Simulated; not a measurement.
Reactions of CH4FNO2W, SMILES `C[N]=[W](=[O])([OH])[F]`.

Computed with an electronic-structure code on PBE0-D4/def2-TZVP structures; ΔE is electronic, products minus reactants. CCSD(T)/CBS is the MP2 limit (def2-TZVPP, def2-QZVPP) plus CCSD(T) − MP2 in def2-TZVPP, frozen cores. This one scheme is used for every species. DFT in def2-TZVPP. Elements past krypton have def2 core potentials. For W outer-core shells are correlated without core-valence functions, which leaves a few kJ/mol of doubt a bond. One conformer a species, not always the lowest.

```json
{"reaction": "`C[N]=[W](=[O])([OH])[F]` + CH₃OH → `C[N]=[W](=[O])([F])[O]C` + H₂O", "PBE-D4 (kJ/mol)": "-11", "B2PLYP (kJ/mol)": "-12"}
{"reaction": "`C[N]=[W](=[O])([OH])[F]` + NH₃ → `C[N]=[W]([NH2])(=[O])[F]` + H₂O", "PBE-D4 (kJ/mol)": "26", "B2PLYP (kJ/mol)": "27"}
{"reaction": "`C[N]=[W](=[O])([OH])[F]` + HCl → `C[N]=[W](=[O])([F])[Cl]` + H₂O", "PBE-D4 (kJ/mol)": "-29", "B2PLYP (kJ/mol)": "-30"}
{"reaction": "`C[N]=[W](=[O])([OH])[F]` + H₂O → `C[N]=[W](=[O])([OH])[OH]` + H–F", "PBE-D4 (kJ/mol)": "31", "B2PLYP (kJ/mol)": "30"}
{"reaction": "`C[N]=[W](=[O])([OH])[F]` + HCl → `C[N]=[W](=[O])([OH])[Cl]` + H–F", "PBE-D4 (kJ/mol)": "-4", "B2PLYP (kJ/mol)": "-7"}
{"reaction": "`C[N]=[W](=[O])([OH])[F]` + CH₃OH → `C[N]=[W](=[O])([OH])[O]C` + H–F", "PBE-D4 (kJ/mol)": "21", "B2PLYP (kJ/mol)": "21"}
{"reaction": "`C[N]=[W](=[O])([OH])[F]` + `CNC` → `C[N]=[W](=[O])([OH])[N](C)C` + H–F", "PBE-D4 (kJ/mol)": "46", "B2PLYP (kJ/mol)": "50"}
{"reaction": "`C[N]=[W](=[O])([OH])[F]` + `N[Si](N)(N)Cl` → `C[N]=[W]([NH2])(=[O])[F]` + `N[Si](N)(O)Cl`", "PBE-D4 (kJ/mol)": "-24", "B2PLYP (kJ/mol)": "-29"}
```

Task: Give the CCSD(T)/CBS values in the same order. (Estimate.)

Result: The calculation gave: -15, 20, -33, 24, -15, 11, 30, -32 kJ/mol.

Largest T1 diagnostic: 0.021, for `C[N]=[W](=[O])([OH])[OH]`.

Wall times of runs on species here (2 to 14 atoms): CCSD(T)/def2-QZVPP single point (5 runs), 0.75 to 87 s each on 2 threads; PBE0-D4/def2-TZVP vibrational analysis (15 runs), 0.8 s to 4.7 min each on 2 to 4 threads, plus one NVIDIA H100 GPU for 3 of the runs. They ran on various AMD EPYC, Arm Neoverse and Intel Xeon processors (where recorded). Some hosts and some GPUs were shared, so the times are rough. The program was a development build.
